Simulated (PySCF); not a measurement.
Run record: geometry optimisation, `C=[CH][GeH2][PH2]`.

Method: PBE0-D3(BJ)/def2-SVP geometry optimisation, gas phase (PySCF 2.14.0). Start geometry: GFN2-xTB. A driver script takes a list of jobs; this job's settings line and coordinates (Å) are shown.

Input:
```
{"job": {"xc": "PBE0", "basis": "def2-SVP", "d3": "d3bj", "grid": 1, "maxiter": 30, "shake": 0.01, "kind": "geom"}, "charge": 0, "multiplicity": 1}
C     -1.923460     0.332160    -0.231260
C     -0.952030    -0.513490    -0.268990
Ge     0.642830    -0.365730     0.833560
P      2.560470     0.421440    -0.264220
H     -2.816770     0.261460    -0.879640
H     -1.938070     1.204140     0.438210
H     -0.974200    -1.342580    -0.960100
H      0.373510     0.534770     2.015810
H      0.970240    -1.715800     1.448290
H      1.837590     1.507320    -0.766910
H      2.258010    -0.349530    -1.380410
```

Output:
```
step   0  E = -2497.83446787  max force = 0.054223
step   1  E = -2497.83995050  max force = 0.008872
step   2  E = -2497.84028444  max force = 0.001713
step   3  E = -2497.84034341  max force = 0.000881
step   4  E = -2497.84040107  max force = 0.002176
step   5  E = -2497.84043564  max force = 0.001659
step   6  E = -2497.84046953  max force = 0.000832
step   7  E = -2497.84049612  max force = 0.001895
step   8  E = -2497.84052072  max force = 0.002388
step   9  E = -2497.84053750  max force = 0.001074
step  10  E = -2497.84054089  max force = 0.000268
optimisation converged
```

Energies in Eh; «max force» is the largest Cartesian gradient component in Eh/bohr.

**Question.** Give the first gradient maximum in eV/Å.

**Answer.** With 1 Eh/bohr = 51.422 eV/Å, 2.788 eV/Å.

Summary of the converged run: final energy -2497.84054 Eh after 10 steps; dipole 1.50 D.

The run took 44 s of wall time on AMD EPYC 7B13, one thread, on a shared host, and the process peaked at 0.48 GiB of memory.
Labels such as C1 count atoms from 1, the log's own numbers from 0.
